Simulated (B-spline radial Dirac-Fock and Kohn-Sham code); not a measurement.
**2s emission of Fm²⁺**

System: fermium as Fm²⁺, [Rn] 5f12, inside a Watson sphere of charge -2 and radius 2.2 Å (a model of the Madelung potential; inside it an electron's potential energy is raised by 13.1 eV).

Model: independent-particle rates on relativistic LDA orbitals of the hole state (multipoles up to L = 3, Coulomb Auger matrix elements, transition energies from Dirac-Fock). Program: a radial atomic solver.

```tsv
line	multipole	energy (eV)	rate (s⁻¹)	share (%)
L1-L3	E1	6718.1	5.07e+14	8.80
Lβ4	E1	20799.4	2.09e+15	36.3
Lβ3	E1	22169.4	1.43e+15	24.8
L1-M4	E2	22830.0	1.15e+14	2.00
L1-M5	E2	23090.3	1.71e+14	2.97
Lγ2	E1	25825.4	5.78e+14	10.0
Lγ3	E1	26200.3	4.76e+14	8.26
L1-N4	E2	26513.1	2.08e+13	0.361
L1-N5	E2	26579.7	3.36e+13	0.584
L1-N7	E3	–	6.28e+11	0.0109
L1-O2	E1	27211.2	1.54e+14	2.67
Lγ4	E1	27306.3	1.29e+14	2.24
L1-O4	E2	27430.3	4.23e+12	0.0734
L1-O5	E2	27444.6	6.90e+12	0.120
L1-P2	E1	27547.5	2.62e+13	0.455
L1-P3	E1	27563.1	1.95e+13	0.338
```

The listed lines hold 100.0 % of the radiative rate. A dash stands for an energy that rests on an unreliable hole state. The radiative width is 3.79 eV in the length form and 3.83 eV in the velocity form; the two differ because the transition energies are not eigenvalue differences of the potential that gave the orbitals.

Values without a named source are computed, but for edge energies of neutral atoms, which are taken from tables.
